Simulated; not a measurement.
Molecular dynamics of ClFGeH4

The input (input.yaml):

```yaml
crystal:
  periodic: [false, false, false]
  atoms:
    - { symbol: Ge, position_ang: [-0.192289, 4.1e-05, -0.150405] }
    - { symbol: F, position_ang: [-0.009823, -0.000256, 1.958591] }
    - { symbol: H, position_ang: [1.358511, 0.000212, -0.00591] }
    - { symbol: H, position_ang: [-0.611008, 1.324537, -0.824895] }
    - { symbol: H, position_ang: [-0.610886, -1.324672, -0.82452] }
    - { symbol: Cl, position_ang: [-2.448865, 0.000283, 1.04859] }
    - { symbol: H, position_ang: [-1.075037, -0.000145, 1.989548] }
basis:
  gaussian: { orbitals: def2-SVP }
hamiltonian:
  xc: pbe
  dispersion: d4
md:
  timestep: 0.5
  n_steps: 200
  ensemble: nve
  temperature: 300.0
  initial_velocities: maxwell_boltzmann
  seed: 9203
```

Launched with:

```bash
$ dft run input.yaml --threads 2 --pin off --max-ram 3072MiB --backend cpu --events-out ev --progress --plain --runs-dir out
```

It starts at the highest image of a converged band. Of that band: A vibrational analysis at the climbing image gives 2 clearly imaginary modes (268i, 72i cm⁻¹): a point of higher order, so a lower path passes nearby.

Output, in part (step lines, the closing report, with atoms numbered from 0):

```
md step     0: t =     0.00 fs  T =   300.0 K  F+E_penalty+E_count = -71793.20502940 eV  E_kin = 0.193890 eV  conserved = -71793.01113940 eV  (24 SCF iters)
md step     1: t =     0.50 fs  T =   297.4 K  F+E_penalty+E_count = -71793.20335043 eV  E_kin = 0.192219 eV  conserved = -71793.01113140 eV  (27 SCF iters)
md step     2: t =     1.00 fs  T =   290.1 K  F+E_penalty+E_count = -71793.19861680 eV  E_kin = 0.187514 eV  conserved = -71793.01110315 eV  (27 SCF iters)
md step     3: t =     1.50 fs  T =   278.9 K  F+E_penalty+E_count = -71793.19128174 eV  E_kin = 0.180223 eV  conserved = -71793.01105885 eV  (27 SCF iters)
md step     4: t =     2.00 fs  T =   264.7 K  F+E_penalty+E_count = -71793.18205291 eV  E_kin = 0.171048 eV  conserved = -71793.01100499 eV  (27 SCF iters)
md step     5: t =     2.50 fs  T =   248.9 K  F+E_penalty+E_count = -71793.17178483 eV  E_kin = 0.160834 eV  conserved = -71793.01095048 eV  (27 SCF iters)
md step     6: t =     3.00 fs  T =   232.8 K  F+E_penalty+E_count = -71793.16133943 eV  E_kin = 0.150435 eV  conserved = -71793.01090453 eV  (27 SCF iters)
md step     7: t =     3.50 fs  T =   217.5 K  F+E_penalty+E_count = -71793.15144448 eV  E_kin = 0.140570 eV  conserved = -71793.01087432 eV  (27 SCF iters)
[... lines left out ...]
Total energy: -71793.83134883 eV, -2638.3746384630 hartree
Atom 0 at     0.205500     0.002961    -0.217782 Å, force    -0.417712    -0.774738     0.067629 eV/Å
Atom 1 at     0.163258    -0.000919     1.573424 Å, force    -0.100247     0.070095    -0.410658 eV/Å
Atom 2 at     1.666123    -0.105865    -0.710106 Å, force     0.055179     0.034442     0.174491 eV/Å
Atom 3 at    -0.511094     1.268189    -0.660365 Å, force    -0.069343     0.516669    -0.064809 eV/Å
Atom 4 at    -0.669980    -1.228068    -0.646923 Å, force     0.314043     0.169899     0.122648 eV/Å
Atom 5 at    -3.338762    -0.006677     1.413926 Å, force     0.306015     0.044919    -0.051017 eV/Å
Atom 6 at    -2.051291     0.112550     1.617476 Å, force    -0.087936    -0.061286     0.161717 eV/Å
Dipole moment:     0.379787     0.040555    -0.416772 e Å
```

The steps, from the saved trajectory:

```csv
time (fs),T (K),potential energy less start (eV),conserved less start (meV/atom)
0,300,0.000,0.00
3,233,0.044,0.03
6,164,0.088,0.03
9,99,0.130,0.03
12,70,0.149,0.05
15,160,0.091,0.02
18,218,0.053,0.02
21,245,0.035,0.03
24,251,0.032,0.01
27,182,0.076,0.04
30,184,0.075,0.03
33,226,0.048,0.03
36,307,-0.004,0.05
39,468,-0.108,0.01
42,559,-0.167,0.03
45,654,-0.229,0.02
48,723,-0.273,0.01
51,745,-0.287,0.05
54,863,-0.364,0.02
57,966,-0.430,0.03
60,1077,-0.502,0.03
63,1192,-0.576,0.00
66,1193,-0.577,0.04
69,1214,-0.591,0.02
72,1227,-0.599,0.03
75,1252,-0.615,0.05
78,1351,-0.679,0.01
81,1374,-0.694,0.03
84,1374,-0.694,0.02
87,1320,-0.659,0.02
90,1211,-0.589,0.05
93,1194,-0.577,0.03
96,1202,-0.583,0.03
99,1241,-0.608,0.04
```

The run went to its last step. The conserved energy stayed within 0.054 meV per atom of its start (net change 0.018 meV per atom), so the integration is sound. The kinetic energy rose, since the run started high on the potential surface and went downhill. It ends in pieces (ClH + FGeH3), so much of that is their flight and rotation, not heat. A run of 0.1 ps of so small a system gives no equilibrium averages. The orbitals stay closed-shell, which can raise the energy where a bond breaks towards radicals; this wasn't checked here.

Between its relaxed ends the band would form Ge1–Cl6, F2–H7 and break Ge1–F2, Cl6–H7. These pairs go: Ge1–Cl6 2.56 → 3.90 Å, F2–H7 1.07 → 2.22 Å, Ge1–F2 2.12 → 1.79 Å, Cl6–H7 1.67 → 1.31 Å. In the last frame they stand as before the step (other bonds may differ from the relaxed reactants and products). It ends as ClH + FGeH3. Pairs count as bonded within 1.25 times the sum of covalent radii (0.12 Å more for H–H).

Last frame:

```xyz
7
Properties=species:S:1:pos:R:3
Ge 0.205 0.003 -0.218
F 0.163 -0.001 1.573
H 1.666 -0.106 -0.710
H -0.511 1.268 -0.660
H -0.670 -1.228 -0.647
Cl -3.339 -0.007 1.414
H -2.051 0.113 1.617
```

Time of the run: 3.6 min on 2 threads of Arm Neoverse V1 (shared host), peak memory 0.12 GiB.
